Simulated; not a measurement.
Reactions of C₄H₉B, SMILES `BC1(C)CC1`.

Program: an electronic-structure code. Geometries: PBE0-D4/def2-TZVP. ΔE: electronic, gas phase. CCSD(T)/CBS is the MP2 limit (def2-TZVPP, def2-QZVPP) plus CCSD(T) − MP2 in def2-TZVPP, frozen cores. This one scheme is used for every species. DFT in def2-TZVPP. Elements past krypton have def2 core potentials. For Ge, I, Se outer-core shells are correlated without core-valence functions, which leaves a few kJ/mol of doubt a bond. Scalar relativity is left out up to krypton. Each species was taken in one conformer, which may not be the lowest.

```
                                                              reaction  ωB97M-V (kJ/mol)  CCSD(T)/CBS(def2) (kJ/mol)
                                  `BC1(C)CC1` + HI → `CC1(I)CC1` + BH₃                76                          66
  `BC1(C)CC1` + `[F][Al]([Cl])[SeH]` → `C[Se][Al]([F])[Cl]` + `BC1CC1`                13                          13
                     `BC1(C)CC1` + `C[SiH2]N` → `BN[SiH2]C` + `CC1CC1`              -119                        -116
                             `BC1(C)CC1` + `COCN` → `BNCOC` + `CC1CC1`              -121                        -118
`BC1(C)CC1` + `C[O][GeH]([OH])[Cl]` → `C[O][GeH]([Cl])[O]C` + `BC1CC1`                56                          59
                               `BC1(C)CC1` + `OBF` → `BOBF` + `CC1CC1`               -89                         -87
                               `BC1(C)CC1` + `C=N` → `BN=C` + `CC1CC1`               -97                         -90
                `BC1(C)CC1` + `[NH2][GeH3]` → `B[NH][GeH3]` + `CC1CC1`              -124                        -122
                       `BC1(C)CC1` + `OC(F)Cl` → `BOC(F)Cl` + `CC1CC1`               -99                         -98
```

Largest T1 diagnostic: 0.016, for `BN=C`.

Wall times of runs on species here (2 to 14 atoms): PBE0-D4/def2-TZVPP single point (22 runs), 0.35 to 20 s each on 2 to 4 threads, plus one NVIDIA H100 GPU for one of the runs; PBE0-D4/def2-TZVP vibrational analysis (17 runs), 3.5 s to 3.8 min each on 2 to 4 threads. They ran on various AMD EPYC, Arm Neoverse and Intel Xeon processors (where recorded). Some hosts and some GPUs were shared with other jobs. The program was a development build.
